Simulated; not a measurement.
Input (CCSD(T)/def2-TZVPP):

Input:
```yaml
crystal:
  periodic: [false, false, false]
  atoms:
    - {symbol: Al, position_ang: [-0.00000000, -0.00000000, -1.10003188]}
    - {symbol: O, position_ang: [-0.00000000, -0.00000000, -2.80814738]}
    - {symbol: Br, position_ang: [0.00000000, 0.00000000, 1.05044553]}
basis:
  gaussian:
    orbitals: def2-TZVPP
total_charge: 1
magnetization: {spin_polarized: true, initial_magnetization: 1}
correlation: {method: ccsd_t, electrons: outside_noble_gas}
```

Output:

```
Functional definition: HF
integrals: 0.30 GiB planned
786 factors; integrals over basis functions are off by at most 1.3e-3 eV
mean field: 0.47 GiB planned
mean field evaluation 1: about -78594.7733 eV, gradient 5.7e1 eV
mean field evaluation 2: about -78594.7755 eV, gradient 5.7e1 eV
mean field evaluation 4: about -78607.2705 eV, gradient 1.5e1 eV
mean field evaluation 8: about -78608.8860 eV, gradient 1.9e0 eV
mean field evaluation 16: about -78613.5069 eV, gradient 1.2e0 eV
mean field evaluation 32: about -78608.7588 eV, gradient 1.1e0 eV
mean field evaluation 64: about -78611.7218 eV, gradient 5.8e0 eV
mean field evaluation 96: about -78613.5235 eV, gradient 1.5e-1 eV
mean field evaluation 128: about -78609.0101 eV, gradient 5.1e-4 eV
mean field evaluation 160: about -78608.1932 eV, gradient 5.5e0 eV
mean field evaluation 192: about -78608.9379 eV, gradient 1.5e0 eV
mean field evaluation 224: about -78608.7161 eV, gradient 2.9e0 eV
mean field evaluation 256: about -78613.5228 eV, gradient 2.0e-1 eV
mean field evaluation 288: about -78608.2706 eV, gradient 2.7e-2 eV
mean field evaluation 320: about -78612.0172 eV, gradient 5.6e-3 eV
mean field evaluation 352: about -78607.8153 eV, gradient 1.8e1 eV
mean field evaluation 384: about -78609.0157 eV, gradient 2.0e-1 eV
mean field evaluation 416: about -78609.0041 eV, gradient 9.5e-3 eV
mean field evaluation 448: about -78608.8007 eV, gradient 2.2e0 eV
mean field evaluation 480: about -78608.8774 eV, gradient 6.4e-2 eV
mean field evaluation 512: about -78606.1326 eV, gradient 4.4e0 eV
mean field evaluation 544: about -78605.3891 eV, gradient 4.0e-1 eV
mean field evaluation 576: about -78612.0130 eV, gradient 5.0e-2 eV
mean field evaluation 608: about -78599.6452 eV, gradient 4.2e1 eV
mean field evaluation 640: about -78608.2041 eV, gradient 5.4e0 eV
mean field evaluation 672: about -78609.0041 eV, gradient 3.1e-2 eV
mean field -78613.52366033 eV, -2888.9937083568 hartree, gradient 1.8e-6 eV, S^2 0.758279; 6 other end points of the search recorded, 0 dependent functions left out
determinant -78613.52366033 eV, -2888.9937083568 hartree, with singles and doubles -78624.82079426 eV, -2889.4088703713 hartree
determinant -78612.01722541 eV, -2888.9383478947 hartree, with singles and doubles -78623.40332017 eV, -2889.3567791593 hartree
20 core orbitals not correlated
reference -78613.52366033 eV, -2888.9937083568 hartree; 8, 7 occupied and 93, 94 virtual orbitals, 786 factors
second order -10.55415183 eV of doubles, -0.00000000 eV of singles
coupled cluster: 0.60 GiB planned
cycle   1  -11.24659501 eV  change   -8.1e-1 eV  update   2.5e-2
cycle   2  -11.27615598 eV  change   -3.0e-2 eV  update   6.3e-3
cycle   3  -11.27701387 eV  change   -8.6e-4 eV  update   3.5e-3
cycle   4  -11.27852508 eV  change   -1.5e-3 eV  update   1.3e-3
cycle   5  -11.27895606 eV  change   -4.3e-4 eV  update   6.7e-4
cycle   6  -11.27932988 eV  change   -3.7e-4 eV  update   3.5e-4
cycle   7  -11.27943384 eV  change   -1.0e-4 eV  update   1.9e-4
cycle   8  -11.27941720 eV  change    1.7e-5 eV  update   7.6e-5
cycle   9  -11.27939072 eV  change    2.6e-5 eV  update   3.1e-5
cycle  10  -11.27937669 eV  change    1.4e-5 eV  update   1.4e-5
perturbative correction -0.43034268 eV, -0.0158148016 hartree
Total energy: -78625.23337970 eV, -2889.4240326065 hartree
```
